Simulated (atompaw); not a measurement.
# Pseudopotential generation for As (Z = 33): PAW (atompaw), PBEsol, scalar-relativistic.

Input for atompaw 4.2.0.5:

```
As 33
GGA-PBESOL scalarrelativistic loggrid 1500 logderivrange -3 5 201
4 4 3 0 0 0
4 1 3
0 0 0
c
c
c
v
c
c
v
c
2
1.60 1.20 1.05 1.30
y
2.55
n
y
0.3
n
y
0.1
y
1.35
n
bloechl besselshape
bessel
PWSCFOUT
UPFDX 0.0125d0 UPFXMIN -7.d0 UPFZMESH 33.d0
END
```

Command:

```bash
atompaw < As.input > As.log
```

Output (summary file):

```
[... start of the log left out ...]
 Completed calculations for As (SC)

 Exchange-correlation type: GGA, Perdew-Burke-Ernzerhof modified (PBEsol)

 Radial integration grid is logarithmic
 r0 =   2.5579037E-04 h =   8.4410822E-03   n =      1500 rmax =   8.0000000E+01

 Scalar relativistic calculation

 SCatom converged in   2 iterations
   nz     =  33.00
   delta  =       4.474899657858E-17

 Valence Electron Orbital energies:
  n  l      occupancy      energy
   4  0      2.0000000E+00 -1.0659701E+00
   4  1      3.0000000E+00 -3.8193963E-01

 Total energy
   Total                    :    -4518.41331192147481
   Valence                  :     -172.38647312418433

 PAW parameters:
       lmax =            2
         rc =    1.6058440698246936
        irc =         1037
   rc_shape =    1.2051448576681847
    rc_vloc =    1.0528615751310173
    rc_core =    1.3002870399511302

iter nodes cp cpmin cpmax 999 1 1.2301084E+01 1.1723673E+01 1.0000000E+02
iter nodes del 999 1 -0.53871840156308337
bsolv iter cp 1000 11.762365518416908
iter nodes cp cpmin cpmax 1000 1 1.1762366E+01 1.1723673E+01 1.0000000E+02
iter nodes del 1000 1 -1.0844926613588375
terminating projector 1000
```

The run stopped because the iteration for the Blöchl projector did not settle.

The run took about 10 s on one core of a shared server CPU.
